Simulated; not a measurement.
Saddle point of CH$_{6}$F$_{2}$OSi, closed shell (SiH₂F₂ ([F][SiH2][F]) + CH₄O ([CH3][OH]) → CH₄F₂OSi ([CH3][O][SiH]([F])[F]) + H₂; bonds formed: Si1–O7, H2–H6; bonds broken: Si1–H2, H6–O7), PBE0-D4/def2-TZVP structure:

```
11
angstrom
Si -0.4901 0.7027 -1.0085
H 1.1739 0.9238 -1.3673
F -0.5884 -0.3614 -2.1929
F -1.8790 0.3481 -0.2508
H -0.7671 2.1178 -1.3150
H 1.2668 0.3771 -0.3556
O 0.4693 0.1637 0.3955
C 0.2490 -0.8811 1.3478
H 0.5101 -1.8461 0.9121
H 0.8628 -0.6794 2.2244
H -0.8069 -0.8652 1.6105
```

Energies are electronic, without zero-point energy. Barriers and step energies count from the start structure reached by relaxing down the imaginary mode; all methods use the PBE0-D4 structures, on which another method's saddle can fall below an end. Basis: def2-TZVPP, with def2-QZVPP for the basis limit; cores frozen in the correlated methods. B3LYP uses VWN-RPA correlation. Extrapolation: Hartree–Fock as exp(−7.88 √X), correlation as X^−2.97.

```tsv
method	barrier (kcal/mol)	step energy (kcal/mol)
SPW92	15.57	-19.62
PBE-D4	24.99	-20.03
BLYP-D4	29.31	-21.78
r2SCAN-D4	?	-22.13
B97M-V	28.43	-21.65
PBE0-D4	27.65	-20.30
B3LYP-D4	30.80	-21.75
r2SCAN0-D4	28.19	-21.98
BHLYP-D4	33.99	-21.94
CAM-B3LYP-D4	30.32	-21.73
wB97X-V	?	-21.00
wB97M-V	29.75	-21.33
B2PLYP	31.58	-22.10
PBE-QIDH	?	-21.58
RPA on PBE	33.01	-20.82
HF	44.53	-22.16
MP2	30.63	-23.05
CCSD	34.00	-21.44
CCSD(T)	31.96	-21.69
```

Problem. Fill in the withheld barriers. (Judge from chemistry; the value comes from the calculation.)

Solution. By the calculation: PBE-QIDH 29.59; r2SCAN-D4 26.19; wB97X-V 30.69 kcal/mol. Each is the energy of the saddle less that of the start structure, by the same method.

For comparison, the barrier by CCSD(T) at an estimated basis limit (MP2 extrapolated from triple and quadruple zeta, plus CCSD(T) − MP2 in triple zeta) is 31.28 kcal/mol.

T1 diagnostic: at most 0.012.

Labels in which every atom is bracketed show which atoms are joined, not bond orders.

For scale, one of the runs: CCSD(T)/def2-TZVPP, 250 basis functions, launched by `dft run in.yaml --threads 8 --pin off --events-out ev --progress --plain --max-ram 19148MiB`. The run took 29 s on 8 CPU threads of an Intel Xeon 6975P-C (shared host), with 6 GiB of host memory at its peak.
